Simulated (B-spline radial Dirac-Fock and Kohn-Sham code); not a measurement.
**The P-like isoelectronic sequence (15 electrons), Z = 99 to 110**

Method: Dirac-Fock (average of configuration) total-energy differences with a finite nucleus, the Breit interaction including its frequency dependence, and self-energy and vacuum-polarisation corrections. Computed with a radial finite-basis atomic code. Binding energies in eV, tabulated ground configurations ([Ne] 3s2 3p3 throughout). Correlation and solid-state effects are left out.

```csv
ion,1s,2p3/2,3s,outermost level,NIST ionisation energy
Es⁸⁴⁺,146861.8,28425.4,13930.3,12623.3 (3p),12110 ± 200
Fm⁸⁵⁺,150561.1,29070.6,14304.9,12937.7 (3p),12390 ± 220
Md⁸⁶⁺,154338.6,29723.6,14687.5,13257.2 (3p),12680 ± 240
No⁸⁷⁺,?,?,?,?,?
Lr⁸⁸⁺,162124.3,31052.8,15476.6,13911.7 (3p),13300 ± 300
Rf⁸⁹⁺,166141.9,31729.1,15884.0,14246.9 (3p),13600 ± 300
Db⁹⁰⁺,170244.5,32413.1,16300.0,14587.6 (3p),13900 ± 300
Sg⁹¹⁺,174434.6,33105.0,16725.1,14933.9 (3p),14200 ± 300
Bh⁹²⁺,178714.9,33804.7,17159.5,15285.8 (3p),14500 ± 400
Hs⁹³⁺,183091.7,34512.3,17603.7,15643.6 (3p),14800 ± 400
Mt⁹⁴⁺,187551.9,35227.7,18057.0,16007.2 (3p),15100 ± 400
Ds⁹⁵⁺,192114.4,35951.1,18520.6,16377.0 (3p),15500 ± 400
```

Problem. Fill in the row of No⁸⁷⁺.

Solution. 1s 158194.1, 2p3/2 30384.3, 3s 15078.1, outermost 13581.8 (3p), NIST 12980 ± 250 eV.

NIST's values are for the lowest levels; a dash marks a value that is missing or belongs to another shell. Their kind here: theoretical. Where a p, d or f shell is open in either ion the computed value averages over both j values and all terms, while the table refers to the lowest levels; that difference holds spin-orbit splitting (largest in heavy or highly charged ions), term energies where several electrons share open shells, and correlation, and it can reach 10 % or more.
